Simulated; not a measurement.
Reactions of C₂H₈BClSi (`CB[SiH](C)Cl`).

Computed with an electronic-structure code on PBE0-D4/def2-TZVP structures; ΔE is electronic, products minus reactants. CCSD(T)/CBS is the MP2 limit (def2-TZVPP, def2-QZVPP) plus CCSD(T) − MP2 in def2-TZVPP, frozen cores. This one scheme is used for every species. DFT in def2-TZVPP. Triplets are unrestricted, without spin–orbit coupling. For Ge outer-core shells are correlated without core-valence functions, which leaves a few kJ/mol of doubt a bond. Scalar relativity is left out up to krypton. Each species was taken in one conformer, which may not be the lowest.

| reaction | ωB97X-V (kJ/mol) | ωB97M-V (kJ/mol) | r2SCAN-D4 (kJ/mol) | B2PLYP (kJ/mol) |
| --- | --- | --- | --- | --- |
| `CB[SiH](C)Cl` → `B[SiH](C)Cl` + `[CH2]` (triplet) | 502 | 496 | 474 | 482 |
| `CB[SiH](C)Cl` → `CC([SiH3])BCl` | 25 | 23 | 28 | 24 |
| `CB[SiH](C)Cl` → `CBC` + `[SiH]Cl` | 188 | 167 | 193 | 165 |
| `CB[SiH](C)Cl` + `CN[SiH3]` → `CBN(C)[SiH3]` + `C[SiH2]Cl` | -153 | -160 | -155 | -160 |
| `CB[SiH](C)Cl` + `FC[CH2][GeH3]` → `CBCCF` + `C[SiH](Cl)[GeH3]` | -56 | -59 | -61 | -58 |
| `CB[SiH](C)Cl` + `[SH][GeH3]` → `CB[S][GeH3]` + `C[SiH2]Cl` | -112 | -115 | -117 | -119 |
| `CB[SiH](C)Cl` → `BCC[SiH2]Cl` | 42 | 41 | 50 | 42 |

Question: Give the CCSD(T)/CBS values in the same order. (Best estimate.)

Answer: the program gave: 491, 23, 177, -159, -55, -116, 42 kJ/mol.

Largest T1 diagnostic: 0.013, for `[SiH]Cl`.

Wall times of runs on species here (3 to 15 atoms): PBE0-D4/def2-TZVPP single point (15 runs), 0.5 to 5.5 s each; PBE0-D4/def2-TZVP vibrational analysis (12 runs), 1.9 s to 8.7 min each. They ran on 2 to 4 threads of various AMD EPYC, Arm Neoverse and Intel Xeon processors (where recorded). Some hosts were shared, so the times are rough. The program was a development build.
